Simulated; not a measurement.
Problem. Species: Rn XXXIX. Configuration: [Kr] 4d10 4f2. Calculated with a radial shooting solver on a logarithmic mesh with Libxc functionals: non-relativistic Kohn-Sham, r2SCAN, spin-polarised, spherical densities, point nucleus; open shells are filled with parallel spins first (spin-orbit coupling, left out, can overturn this in heavy ions); meta-GGA in the generalised Kohn-Sham scheme; relativity is left out, which matters for an element this heavy. Some entries of the table are withheld. Estimate them.

| orbital | occ. | eigenvalue (eV) | <1/r> (bohr^-1) | <r> (bohr) |
|---|---|---|---|---|
| 1s down | 1 | -88886.56 | 85.44 | 0.01759 |
| 1s up | 1 | -88886.55 | 85.44 | 0.01759 |
| 2s up | 1 | -16464.60 | 20.20 | 0.07384 |
| 2s down | 1 | -16464.43 | 20.20 | 0.07384 |
| 2p up | 3 | -15932.62 | 20.23 | 0.06234 |
| 2p down | 3 | -15932.51 | 20.23 | 0.06234 |
| 3s up | 1 | -5167.881 | 7.973 | 0.1835 |
| 3s down | 1 | -5162.337 | 7.979 | 0.1834 |
| 3p up | 3 | -4917.061 | 7.920 | 0.1743 |
| 3p down | 3 | -4912.064 | 7.926 | 0.1742 |
| 3d up | 5 | -4451.618 | 7.837 | 0.1517 |
| 3d down | 5 | -4448.107 | 7.842 | 0.1515 |
| 4s up | 1 | -2212.689 | 3.826 | (1) |
| 4s down | 1 | -2207.991 | 3.820 | (2) |
| 4p up | 3 | -2097.831 | (3) | 0.3704 |
| 4p down | 3 | -2092.963 | (4) | 0.3708 |
| 4d up | 5 | -1889.513 | (5) | 0.3608 |
| 4d down | 5 | -1884.163 | (6) | 0.3613 |
| 4f up | 2 | -1622.897 | 3.465 | 0.3333 |
| 4f down | 0 | -1616.231 | 3.461 | 0.3339 |

Solution. 
(1) 4s up <r> (bohr): 0.3730
(2) 4s down <r> (bohr): 0.3734
(3) 4p up <1/r> (bohr^-1): 3.763
(4) 4p down <1/r> (bohr^-1): 3.756
(5) 4d up <1/r> (bohr^-1): 3.646
(6) 4d down <1/r> (bohr^-1): 3.639

Timing: the calculation behind this took 0.14 s of wall time on one thread (processor not recorded).
